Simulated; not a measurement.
Reactions of B2H6OSi, SMILES `BB[SiH2]O`.

Computed with an electronic-structure code on PBE0-D4/def2-TZVP structures; ΔE is electronic, products minus reactants. CBS: MP2 limit from def2 TZ/QZ plus the TZ coupled-cluster correction, frozen cores. This one scheme is used for every species. DFT in def2-TZVPP. For Ge, Se outer-core shells are correlated without core-valence functions, which leaves a few kJ/mol of doubt a bond. Scalar relativity is left out up to krypton. Each species was taken in one conformer, which may not be the lowest. Close contacts that the SMILES don't draw, and that count in the energies: H···B 1.34 Å in `BB[SiH2]O`.

| reaction | B2PLYP (eV) | ωB97X-V (eV) | CCSD/CBS(def2) (eV) | MP2/CBS(def2) (eV) | CCSD(T)/CBS(def2) (eV) |
| --- | --- | --- | --- | --- | --- |
| `BB[SiH2]O` + `O[SiH2][GeH3]` → `BO[SiH2][GeH3]` + `B[SiH2]O` | -1.26 | -1.23 | -1.24 | -0.98 | -1.10 |
| `BB[SiH2]O` + HCl → `BBCl` + silanol | -0.98 | -0.94 | -0.94 | -0.73 | -0.79 |
| `BB[SiH2]O` + H₂ → `BB` + silanol | -0.28 | -0.24 | -0.26 | 0.09 | -0.06 |
| `BB[SiH2]O` + `[NH2][GeH3]` → `O[SiH2][BH][GeH3]` + `BN` | -1.35 | -1.33 | -1.36 | -1.09 | -1.24 |
| `BB[SiH2]O` + NH₃ → `BBN` + silanol | -1.37 | -1.31 | -1.30 | -1.06 | -1.15 |
| `BB[SiH2]O` → `BB` + `O[SiH]` | 1.79 | 1.95 | 1.86 | 2.29 | 2.03 |
| `BB[SiH2]O` + `OCOB[SeH]` → `BBB[SeH]` + `OCO[SiH2]O` | -0.15 | -0.16 | -0.16 | 0.11 | -0.01 |
| `BB[SiH2]O` + `CC[NH][AlH2]` → `O[SiH2][NH][AlH2]` + `BBCC` | -1.50 | -1.47 | -1.53 | -1.32 | -1.37 |
| `BB[SiH2]O` + H₂ → `B[SiH2]O` + BH₃ | 0.05 | 0.07 | 0.03 | 0.37 | 0.22 |
| `BB[SiH2]O` + `CNBN` → `BNBNC` + `B[SiH2]O` | -1.03 | -1.00 | -1.03 | -0.79 | -0.90 |

Largest T1 diagnostic: 0.016, for `O[SiH]`.

Wall-clock times of runs on species here (2 to 13 atoms): PBE0-D4/def2-TZVPP single point (24 runs), 0.05 to 7 s each; wB97X-V/def2-TZVPP single point (24 runs), 0.15 to 14 s each; PBE0-D4/def2-TZVP relaxation (24 runs), 0.15 to 64 s each; CCSD(T)/def2-TZVPP single point (24 runs), 0.1 s to 10 min each; PBE0-D4/def2-TZVP vibrational analysis (21 runs), 0.15 s to 3.7 min each. They ran on 2 to 4 threads of various AMD EPYC, Arm Neoverse and Intel Xeon processors (where recorded). Some hosts were shared with other jobs. The program was a development build.
